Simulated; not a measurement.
A short molecular-dynamics run on the cluster Ge2C2⁺.

```yaml
crystal:
  periodic: [false, false, false]
  atoms:
    - {symbol: Ge, position_ang: [1.560463, 1.421267, 1.369886]}
    - {symbol: Ge, position_ang: [-1.555963, -1.418148, -1.378212]}
    - {symbol: C, position_ang: [-0.391445, -0.357879, -0.340842]}
    - {symbol: C, position_ang: [0.386935, 0.354769, 0.349168]}
basis:
  gaussian: {orbitals: def2-SVP}
total_charge: 1
magnetization: {spin_polarized: true, initial_magnetization: 1}
hamiltonian: {xc: {name: BLYP}}
md: {timestep: 0.5 fs, n_steps: 15, ensemble: nvt_nose_hoover, temperature: 500, initial_velocities: maxwell_boltzmann, seed: 282}
scf: {omitted_lower_state_checks: [starts]}
```

```sh
$ dft run in.yaml --threads 4 --pin off --events-out ev --progress --plain --max-ram 3916MiB
```

| step | time (fs) | potential energy (eV) | kinetic (eV) | T (K) | conserved (eV) |
| --- | --- | --- | --- | --- | --- |
| 0 | 0.0 | -115087.2830 | 0.1293 | 500 | -115087.1538 |
| 1 | 0.5 | -115087.2819 | 0.1282 | 496 | -115087.1538 |
| 2 | 1.0 | -115087.2806 | 0.1268 | 491 | -115087.1538 |
| 3 | 1.5 | -115087.2790 | 0.1252 | 484 | -115087.1538 |
| 4 | 2.0 | -115087.2772 | 0.1234 | 477 | -115087.1538 |
| 5 | 2.5 | -115087.2752 | 0.1214 | 470 | -115087.1538 |
| 6 | 3.0 | -115087.2729 | 0.1192 | 461 | -115087.1538 |
| 7 | 3.5 | -115087.2705 | 0.1168 | 452 | -115087.1537 |
| 8 | 4.0 | -115087.2679 | 0.1141 | 442 | -115087.1537 |
| 9 | 4.5 | -115087.2651 | 0.1114 | 431 | -115087.1537 |
| 10 | 5.0 | -115087.2622 | 0.1084 | 419 | -115087.1537 |
| 11 | 5.5 | -115087.2591 | 0.1054 | 408 | -115087.1537 |
| 12 | 6.0 | -115087.2560 | 0.1022 | 395 | -115087.1537 |
| 13 | 6.5 | -115087.2528 | 0.0991 | 383 | -115087.1537 |
| 14 | 7.0 | -115087.2496 | 0.0959 | 371 | -115087.1537 |
| 15 | 7.5 | -115087.2465 | 0.0928 | 359 | -115087.1537 |

Velocities are drawn at the set temperature; a run this short doesn't reach equilibrium.

Frames (Å, forces in eV/Å):

```xyz
4
time=0.0 fs
Ge    1.560    1.421    1.370    0.352    0.322    0.311
Ge   -1.556   -1.418   -1.378   -0.352   -0.322   -0.311
C    -0.391   -0.358   -0.341   -0.120   -0.104   -0.103
C     0.387    0.355    0.349    0.119    0.105    0.103
4
time=0.5 fs
Ge    1.560    1.421    1.369    0.332    0.303    0.295
Ge   -1.555   -1.418   -1.378   -0.386   -0.353   -0.344
C    -0.392   -0.357   -0.344   -0.102   -0.091   -0.083
C     0.383    0.352    0.352    0.157    0.141    0.131
4
time=1.0 fs
Ge    1.560    1.421    1.369    0.312    0.285    0.280
Ge   -1.554   -1.417   -1.377   -0.422   -0.385   -0.376
C    -0.393   -0.357   -0.347   -0.079   -0.071   -0.058
C     0.380    0.349    0.355    0.189    0.171    0.155
4
time=1.5 fs
Ge    1.560    1.421    1.368    0.293    0.267    0.265
Ge   -1.554   -1.416   -1.377   -0.458   -0.417   -0.409
C    -0.394   -0.357   -0.350   -0.050   -0.045   -0.028
C     0.376    0.346    0.358    0.215    0.195    0.173
4
time=2.0 fs
Ge    1.560    1.421    1.368    0.273    0.250    0.250
Ge   -1.553   -1.416   -1.376   -0.494   -0.450   -0.442
C    -0.395   -0.356   -0.353   -0.014   -0.013    0.008
C     0.372    0.343    0.361    0.234    0.213    0.184
4
time=2.5 fs
Ge    1.560    1.421    1.367    0.255    0.233    0.236
Ge   -1.552   -1.415   -1.376   -0.530   -0.483   -0.476
C    -0.396   -0.356   -0.356    0.027    0.024    0.049
C     0.369    0.340    0.364    0.248    0.226    0.190
4
time=3.0 fs
Ge    1.560    1.420    1.367    0.237    0.216    0.223
Ge   -1.551   -1.415   -1.375   -0.566   -0.516   -0.509
C    -0.397   -0.356   -0.359    0.074    0.066    0.094
C     0.365    0.337    0.367    0.256    0.234    0.191
4
time=3.5 fs
Ge    1.560    1.420    1.366    0.219    0.200    0.211
Ge   -1.551   -1.414   -1.375   -0.603   -0.550   -0.541
C    -0.398   -0.355   -0.362    0.124    0.112    0.144
C     0.362    0.334    0.370    0.260    0.238    0.187
4
time=4.0 fs
Ge    1.560    1.420    1.366    0.202    0.185    0.199
Ge   -1.550   -1.414   -1.374   -0.638   -0.582   -0.573
C    -0.399   -0.355   -0.365    0.177    0.160    0.196
C     0.359    0.332    0.374    0.259    0.238    0.178
4
time=4.5 fs
Ge    1.560    1.420    1.365    0.185    0.170    0.188
Ge   -1.549   -1.413   -1.374   -0.673   -0.615   -0.605
C    -0.400   -0.354   -0.368    0.232    0.210    0.251
C     0.355    0.329    0.377    0.256    0.235    0.167
4
time=5.0 fs
Ge    1.560    1.420    1.365    0.169    0.155    0.177
Ge   -1.549   -1.413   -1.373   -0.707   -0.646   -0.635
C    -0.401   -0.354   -0.371    0.287    0.261    0.306
C     0.352    0.326    0.380    0.251    0.231    0.152
4
time=5.5 fs
Ge    1.560    1.420    1.364    0.153    0.141    0.166
Ge   -1.548   -1.413   -1.373   -0.740   -0.677   -0.664
C    -0.402   -0.353   -0.374    0.342    0.310    0.361
C     0.349    0.324    0.383    0.244    0.226    0.137
4
time=6.0 fs
Ge    1.561    1.420    1.364    0.138    0.127    0.157
Ge   -1.547   -1.412   -1.372   -0.770   -0.705   -0.692
C    -0.403   -0.353   -0.377    0.394    0.358    0.414
C     0.346    0.321    0.387    0.238    0.221    0.121
4
time=6.5 fs
Ge    1.561    1.420    1.363    0.123    0.113    0.147
Ge   -1.547   -1.412   -1.372   -0.799   -0.732   -0.717
C    -0.403   -0.352   -0.380    0.443    0.402    0.465
C     0.342    0.319    0.390    0.233    0.217    0.105
4
time=7.0 fs
Ge    1.561    1.420    1.363    0.109    0.100    0.138
Ge   -1.546   -1.411   -1.372   -0.826   -0.757   -0.740
C    -0.404   -0.351   -0.382    0.487    0.443    0.511
C     0.339    0.316    0.393    0.230    0.215    0.091
4
time=7.5 fs
Ge    1.561    1.420    1.363    0.094    0.087    0.130
Ge   -1.546   -1.411   -1.371   -0.850   -0.780   -0.761
C    -0.404   -0.350   -0.385    0.526    0.478    0.552
C     0.336    0.314    0.397    0.230    0.215    0.080
```

It took 2.2 min on 4 threads of Arm Neoverse V1 on a shared host.
